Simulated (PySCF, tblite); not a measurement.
Compound: C3H9BBr2Si2.
Structure used (GFN2-xTB), in Å, numbered top down from 1:
```
atom  x, y, z in Å
C1    -0.5586   -2.2781   -0.2797
C2    -0.0650   -1.0307   -0.1843
B3     1.1001   -0.5963   -1.0933
Si4    1.9995    1.1092   -0.8503
Br5    3.4166    0.9191    0.9039
Br6    3.3142    1.6823   -2.5883
C7    -0.6702   -0.0806    0.8061
Si8   -1.9667    1.0427   -0.0389
H9    -1.3539   -2.6322    0.3596
H10   -0.1745   -2.9872   -0.9931
H11    1.4894   -1.3609   -1.8932
H12    1.3522    2.3838   -0.5566
H13    0.1011    0.5341    1.2722
H14   -1.1616   -0.6328    1.6091
H15   -2.3697    2.0805    0.9071
H16   -3.0962    0.2106   -0.4511
H17   -1.3639    1.6486   -1.2333
```

Jobs on this species (17 atoms, 130 electrons) with PySCF (density fitting) and tblite. Hardware of each: one thread, Arm Neoverse V2 (aarch64) (shared host). The host was shared with other jobs, so the times are rough.

```tsv
level and settings	work	basis functions	SCF cycles	wall time
GFN2-xTB	L-BFGS relaxation	–	–	–
GFN2-xTB	Hessian by finite differences	–	–	–
PBE0/pcSseg-1	shieldings, charges and field gradients	243	12	82 s
```

**Question.** Fill in the missing figures.

**Answer.** 
